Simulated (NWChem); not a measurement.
System meant: BNH6O; SMILES of its parts BO.N

Input file for NWChem:

```
start job
memory heap 200 mb stack 900 mb global 1100 mb
geometry units angstroms noautosym nocenter noautoz
  B     -0.605960     0.247953    -0.003586
  H     -1.272085     0.179063     1.029794
  H     -1.278536     0.183968    -1.036660
  O      0.426502     1.232362     0.031792
  H      0.508094     1.673416    -0.814834
  N      0.191342    -1.236085     0.029664
  H      0.776214    -1.373571    -0.795794
  H     -0.465866    -2.013575     0.099319
  H      0.802102    -1.253937     0.847772
end
basis spherical
  * library def2-svp
end
dft
  xc m06-2x
  iterations 150
end
property
  shielding
end
task dft property
```

End of the output:

```
 Vector   16  Occ=0.000000D+00  E= 1.330574D-01
              MO Center=  6.2D-01, -1.5D+00,  6.8D-01, r^2= 3.4D+00
   Bfn.  Coefficient  Atom+Function         Bfn.  Coefficient  Atom+Function
  ----- ------------  ---------------      ----- ------------  ---------------
    69      1.631547  9 H  s                 64     -0.878561  8 H  s
    52     -0.628951  6 N  pz                59     -0.629321  7 H  s
    50     -0.446037  6 N  px                49      0.269592  6 N  pz
    51     -0.270273  6 N  py                47      0.188559  6 N  px
    68      0.141746  9 H  s                 21     -0.108554  3 H  s

 center of mass
 --------------
 x =   0.07601115 y =   0.10069499 z =   0.00838428

 moments of inertia (a.u.)
 ------------------
         217.522733319666          -9.240387816695           0.263091938801
          -9.240387816695          59.360498277400           5.212245310053
           0.263091938801           5.212245310053         246.734683585416

     Multipole analysis of the density
     ---------------------------------

     L   x y z        total         alpha         beta         nuclear
     -   - - -        -----         -----         ----         -------
     0   0 0 0     -0.000000    -13.000000    -13.000000     26.000000

     1   1 0 0      0.896679     -0.299551     -0.299551      1.495780
     1   0 1 0     -1.733433     -0.716890     -0.716890     -0.299654
     1   0 0 1     -0.500614     -0.036438     -0.036438     -0.427738

     2   2 0 0    -16.618994    -23.524682    -23.524682     30.430369
     2   1 1 0     -0.604889     -2.179630     -2.179630      3.754372
     2   1 0 1     -0.627698      0.085209      0.085209     -0.798116
     2   0 2 0    -10.795350    -65.270574    -65.270574    119.745798
     2   0 1 1     -2.129781      1.591110      1.591110     -5.312002
     2   0 0 2    -14.715818    -14.812994    -14.812994     14.910171

          -----------------------------------------
          Chemical Shielding Tensors (GIAO, in ppm)
          -----------------------------------------

 ------------------------------------------------------------------------
  xm06: d2 not coded                    0
 ------------------------------------------------------------------------
 ------------------------------------------------------------------------
  current input line :
    24: task dft property
 ------------------------------------------------------------------------
 ------------------------------------------------------------------------
 This error has not yet been assigned to a category
 ------------------------------------------------------------------------
 For more information see the NWChem manual at https://nwchemgit.github.io

0: xm06: d2 not coded:Received an Error in Communication
```

**Question.** Find the fault in this run and fix the input.

**Answer.** The run crashed. Cause: this functional's second derivatives, which shieldings need, aren't coded here; the fix takes a hybrid GGA instead. This input runs:
```
start job
memory heap 200 mb stack 900 mb global 1100 mb
geometry units angstroms noautosym nocenter noautoz
  B     -0.605960     0.247953    -0.003586
  H     -1.272085     0.179063     1.029794
  H     -1.278536     0.183968    -1.036660
  O      0.426502     1.232362     0.031792
  H      0.508094     1.673416    -0.814834
  N      0.191342    -1.236085     0.029664
  H      0.776214    -1.373571    -0.795794
  H     -0.465866    -2.013575     0.099319
  H      0.802102    -1.253937     0.847772
end
basis spherical
  * library def2-svp
end
dft
  xc pbe0
  iterations 150
end
property
  shielding
end
task dft property
```
It converges to -158.17589 Ha (PBE0/def2-SVP, GIAO).
